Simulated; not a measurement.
The numbers below are computed, except where a source is named.
All-electron atom: neutral tennessine in [Rn] 5f14 6d10 7s2 7p5 (a chosen configuration; the ground configuration is not known).

Code: a radial shooting solver on a logarithmic mesh with Libxc functionals. Model: scalar-relativistic Kohn-Sham, PBE, spin-polarised, spherical densities, point nucleus; open shells are filled with parallel spins first (spin-orbit coupling, left out, can overturn this in heavy ions).

Energy parts (hartree):
| part | energy |
|---|---|
| total | -53184.9606 |
| kinetic | 76204.4930 |
| electron-nucleus | -147125.0354 |
| Hartree | 18483.6617 |
| exchange-correlation | -748.0799 |

Orbitals (lengths in bohr, moments of r in powers of bohr):
| orbital | occ. | eigenvalue (hartree) | <r^4> |
|---|---|---|---|
| 1s up | 1 | -8094.521 | 4.428e-08 |
| 1s down | 1 | -8094.520 | 4.428e-08 |
| 2s up | 1 | -1689.261 | 5.206e-06 |
| 2s down | 1 | -1689.261 | 5.206e-06 |
| 2p up | 3 | -1205.591 | 7.372e-06 |
| 2p down | 3 | -1205.590 | 7.372e-06 |
| 3s up | 1 | -457.5090 | 0.0001897 |
| 3s down | 1 | -457.5087 | 0.0001897 |
| 3p up | 3 | -329.7299 | 0.0003178 |
| 3p down | 3 | -329.7297 | 0.0003178 |
| 3d up | 5 | -263.0414 | 0.0002615 |
| 3d down | 5 | -263.0412 | 0.0002615 |
| 4s up | 1 | -134.0864 | 0.003534 |
| 4s down | 1 | -134.0861 | 0.003534 |
| 4p up | 3 | -93.01574 | 0.006339 |
| 4p down | 3 | -93.01543 | 0.006339 |
| 4d up | 5 | -67.70345 | 0.007752 |
| 4d down | 5 | -67.70313 | 0.007752 |
| 4f up | 7 | -45.10883 | 0.006844 |
| 4f down | 7 | -45.10852 | 0.006844 |
| 5s up | 1 | -36.76363 | 0.04938 |
| 5s down | 1 | -36.76304 | 0.04938 |
| 5p up | 3 | -22.99041 | 0.09767 |
| 5p down | 3 | -22.98988 | 0.09766 |
| 5d up | 5 | -13.60308 | 0.1623 |
| 5d down | 5 | -13.60242 | 0.1622 |
| 5f up | 7 | -5.13824 | 0.3252 |
| 5f down | 7 | -5.13734 | 0.3252 |
| 6s up | 1 | -7.72092 | 0.7539 |
| 6s down | 1 | -7.71942 | 0.7539 |
| 6p up | 3 | -3.78044 | 1.948 |
| 6p down | 3 | -3.77914 | 1.944 |
| 6d up | 5 | -1.14301 | 6.710 |
| 6d down | 5 | -1.13882 | 6.606 |
| 7s up | 1 | -0.93418 | 21.67 |
| 7s down | 1 | -0.92117 | 21.34 |
| 7p up | 3 | -0.23470 | 140.1 |
| 7p down | 2 | -0.21482 | 148.2 |

The highest occupied level is 7p down at -5.846 eV. The density falls to 0.001 e/bohr^3 at r = 4.86 bohr. Spin moment in Bohr magnetons: 1. Summed over all electrons, <r^2> = 97.54 bohr^2, which gives a Langevin (diamagnetic) susceptibility term of -77.3 x 10^-6 cm^3/mol.

The calculation behind this took 0.55 s (wall time) on one thread (processor not recorded).
